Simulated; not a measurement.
The same ligand exchange along the group F, Cl, I.

Gas-phase electronic energies from the program, PBE0-D4/def2-TZVP geometries. CCSD(T)/CBS is the MP2 limit (def2-TZVPP, def2-QZVPP) plus CCSD(T) − MP2 in def2-TZVPP, frozen cores. This one scheme is used for every species. Functionals use def2-TZVPP. def2 core potentials past Kr. For I outer-core shells are correlated without core-valence functions, which leaves a few kJ/mol of doubt a bond. One conformer a species, not always the lowest.

```json
{"reaction": "`F[SiH]1CS1` + NH₃ → `N[SiH]1CS1` + H–F", "r2SCAN-D4 (kJ/mol)": "77", "CCSD(T)/def2-SVP (kJ/mol)": "72", "MP2/CBS(def2) (kJ/mol)": "67", "PBE0-D4 (kJ/mol)": "68", "CCSD(T)/CBS(def2) (kJ/mol)": "70"}
{"reaction": "`Cl[SiH]1CS1` + NH₃ → `N[SiH]1CS1` + HCl", "r2SCAN-D4 (kJ/mol)": "39", "CCSD(T)/def2-SVP (kJ/mol)": "35", "MP2/CBS(def2) (kJ/mol)": "39", "PBE0-D4 (kJ/mol)": "39", "CCSD(T)/CBS(def2) (kJ/mol)": "36"}
{"reaction": "`I[SiH]1CS1` + NH₃ → `N[SiH]1CS1` + HI", "r2SCAN-D4 (kJ/mol)": "28", "CCSD(T)/def2-SVP (kJ/mol)": "21", "MP2/CBS(def2) (kJ/mol)": "40", "PBE0-D4 (kJ/mol)": "32", "CCSD(T)/CBS(def2) (kJ/mol)": "31"}
```

Largest T1 diagnostic: 0.012, for `F[SiH]1CS1`.

Wall times of runs on species here (2 to 9 atoms): CCSD(T)/def2-SVP single point (8 runs), 0.1 to 9.5 s each; PBE0-D4/def2-TZVP vibrational analysis (8 runs), 1.2 s to 4.6 min each. They ran on 2 threads of various AMD EPYC, Arm Neoverse and Intel Xeon processors (where recorded). Some hosts were shared with other jobs. The program was a development build.
